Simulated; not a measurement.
Reactions of CF3HfNO (`O=C=[N][Hf]([F])([F])[F]`).

Computed with an electronic-structure code on PBE0-D4/def2-TZVP structures; ΔE is electronic, products minus reactants. CCSD(T)/CBS is the MP2 limit (def2-TZVPP, def2-QZVPP) plus CCSD(T) − MP2 in def2-TZVPP, frozen cores. This one scheme is used for every species. DFT in def2-TZVPP. Elements past krypton have def2 core potentials. For Ge, Hf, I, Se, Sn outer-core shells are correlated without core-valence functions, which leaves a few kJ/mol of doubt a bond. Scalar relativity is left out up to krypton. One conformer a species, not always the lowest. Close contacts that the SMILES don't draw, and that count in the energies: H···Hf 2.70 Å in `C[S][Hf]([F])([F])[F]`.

| reaction | PBE-D4 (kJ/mol) | MP2/CBS(def2) (kJ/mol) | r2SCAN-D4 (kJ/mol) | B2PLYP (kJ/mol) |
| --- | --- | --- | --- | --- |
| `O=C=[N][Hf]([F])([F])[F]` + `CCF` → `[CH3][Hf]([F])([F])[F]` + `O=C=NCF` | 177 | 196 | 188 | 194 |
| `O=C=[N][Hf]([F])([F])[F]` + HCl → `[F][Hf]([F])([F])[Cl]` + `N=C=O` | -30 | -25 | -31 | -25 |
| `O=C=[N][Hf]([F])([F])[F]` + `[F][GeH]([F])[Cl]` → `[F][Hf]([F])([F])[F]` + `O=C=[N][GeH]([F])[Cl]` | -29 | -29 | -26 | -25 |
| `O=C=[N][Hf]([F])([F])[F]` + `OCO` → `[OH][Hf]([F])([F])[F]` + `O=C=NCO` | -3 | -6 | 0 | -1 |
| `O=C=[N][Hf]([F])([F])[F]` + `C[S][SnH2][CH3]` → `C[S][Hf]([F])([F])[F]` + `[CH3][SnH2][N]=C=O` | 55 | 52 | 52 | 53 |
| `O=C=[N][Hf]([F])([F])[F]` + dimethylamine → `C[N](C)[Hf]([F])([F])[F]` + `N=C=O` | 57 | 61 | 63 | 67 |
| `O=C=[N][Hf]([F])([F])[F]` + H₂Se → `[F][Hf]([F])([F])[SeH]` + `N=C=O` | 30 | 34 | 34 | 40 |
| `O=C=[N][Hf]([F])([F])[F]` + HI → `[F][Hf]([F])([F])[I]` + `N=C=O` | -17 | -21 | -16 | -11 |
| `O=C=[N][Hf]([F])([F])[F]` + H–F → `[F][Hf]([F])([F])[F]` + `N=C=O` | -52 | -35 | -51 | -46 |
| `O=C=[N][Hf]([F])([F])[F]` + `NCF` → `[NH2][Hf]([F])([F])[F]` + `O=C=NCF` | 84 | 90 | 90 | 91 |

Q: Give the CCSD(T)/CBS values in the same order. (Best estimate.)

A: Computed: 192, -24, -28, -1, 52, 63, 36, -14, -38, 89 kJ/mol.

Largest T1 diagnostic: 0.018, for `N=C=O`.

Wall times of runs on species here (2 to 13 atoms): PBE-D4/def2-TZVPP single point (25 runs), 0.2 to 6 s each on 2 to 4 threads, plus one NVIDIA H100 GPU for one of the runs; PBE0-D4/def2-TZVP vibrational analysis (23 runs), 1.2 s to 4.4 min each on 2 to 4 threads, plus one NVIDIA H100 GPU for 2 of the runs. They ran on various AMD EPYC, Arm Neoverse and Intel Xeon processors (where recorded). Some hosts and some GPUs were shared with other jobs. The program was a development build.
